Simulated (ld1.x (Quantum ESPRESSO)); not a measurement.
**Cutoff test, potassium (K), TM**

potassium, norm-conserving Troullier–Martins (Kleinman–Bylander form), made with ld1.x (Quantum ESPRESSO) 7.5 (PBE, fully relativistic). Core [Ne], reference 3s2 3p6 4s1 4p0. Waves: 3s (bound): rc 1.95 bohr; 3d channel at 0.05 Ry: rc 1.90 bohr; 4f channel at 0.35 Ry: rc 1.70 bohr; 3p (bound): rc 2.15 bohr. Local part: the p channel. Core correction: none.

Open shells are filled in proportion to 2j + 1 (rel_dist='average').

Occupied shells without a wave of their own: 4s. They enter only through the test configuration that unscreens the potential.

The pseudo-atom Hamiltonian at the reference potential is diagonalised in spherical Bessel functions j_l(qr) that vanish at 20 bohr, with q² up to the cutoff. All-electron valence levels (Ry): 3s -2.5974, 4s -0.1704, 3p1/2 -1.3957, 4p1/2 -0.0595, 3p3/2 -1.3761, 4p3/2 -0.0590.

Problem. How do the lowest levels (Ry) of each channel move with the cutoff, and are there ghosts?

Solution.

| cutoff (Ry) | s #1 | s #2 | s #3 | d3/2 #1 | d3/2 #2 | d5/2 #1 | f5/2 #1 | f5/2 #2 | f7/2 #1 | f7/2 #2 | p1/2 #1 | p1/2 #2 | p3/2 #1 | p3/2 #2 | Σ f·Δε (mRy) |
| --- | --- | --- | --- | --- | --- | --- | --- | --- | --- | --- | --- | --- | --- | --- | --- |
| 8 | -2.5746 | -0.1746 | 0.0059 | 0.0195 | 0.1028 | 0.0195 | 0.0843 | 0.2027 | 0.0843 | 0.2027 | -1.0894 | -0.0485 | -1.0894 | -0.0485 | 1805.6 |
| 10 | -2.5749 | -0.1752 | 0.0057 | 0.0190 | 0.1015 | 0.0190 | 0.0843 | 0.2027 | 0.0843 | 0.2027 | -1.2068 | -0.0525 | -1.2068 | -0.0525 | 1099.8 |
| 12 | -2.5775 | -0.1753 | 0.0056 | 0.0186 | 0.1001 | 0.0186 | 0.0843 | 0.2027 | 0.0843 | 0.2027 | -1.2869 | -0.0552 | -1.2869 | -0.0552 | 614.0 |
| 18 | -2.5915 | -0.1754 | 0.0056 | 0.0171 | 0.0957 | 0.0171 | 0.0843 | 0.2027 | 0.0843 | 0.2027 | -1.3701 | -0.0583 | -1.3701 | -0.0583 | 87.0 |
| 21 | -2.5948 | -0.1754 | 0.0056 | 0.0164 | 0.0936 | 0.0164 | 0.0843 | 0.2027 | 0.0843 | 0.2027 | -1.3784 | -0.0587 | -1.3784 | -0.0587 | 30.7 |
| 25 | -2.5962 | -0.1754 | 0.0056 | 0.0156 | 0.0913 | 0.0156 | 0.0843 | 0.2027 | 0.0843 | 0.2027 | -1.3820 | -0.0589 | -1.3820 | -0.0589 | 6.1 |
| 30 | -2.5965 | -0.1754 | 0.0056 | 0.0144 | 0.0879 | 0.0144 | 0.0843 | 0.2027 | 0.0843 | 0.2027 | -1.3824 | -0.0589 | -1.3824 | -0.0589 | 2.9 |
| 35 | -2.5966 | -0.1755 | 0.0056 | 0.0134 | 0.0853 | 0.0135 | 0.0843 | 0.2027 | 0.0843 | 0.2027 | -1.3824 | -0.0589 | -1.3824 | -0.0589 | 2.6 |
| 45 | -2.5972 | -0.1755 | 0.0056 | 0.0127 | 0.0833 | 0.0127 | 0.0843 | 0.2027 | 0.0843 | 0.2027 | -1.3825 | -0.0589 | -1.3825 | -0.0589 | 0.8 |
| 50 | -2.5973 | -0.1755 | 0.0056 | 0.0126 | 0.0831 | 0.0126 | 0.0843 | 0.2027 | 0.0843 | 0.2027 | -1.3826 | -0.0589 | -1.3826 | -0.0589 | 0.3 |
| 55 | -2.5974 | -0.1755 | 0.0056 | 0.0126 | 0.0831 | 0.0126 | 0.0843 | 0.2027 | 0.0843 | 0.2027 | -1.3826 | -0.0589 | -1.3826 | -0.0589 | 0.1 |
| 400 | -2.5974 | -0.1755 | 0.0056 | 0.0126 | 0.0830 | 0.0126 | 0.0843 | 0.2027 | 0.0843 | 0.2027 | -1.3826 | -0.0589 | -1.3826 | -0.0589 | 0.0 |

Result: no extra level below or beside the all-electron valence levels (s, d3/2, d5/2, f5/2, f7/2, p1/2, p3/2 tested); 10 mRy is reached at 25 Ry and 1 mRy at 45 Ry.

The calculation behind this took 1.4 s of wall time on one thread (processor not recorded).
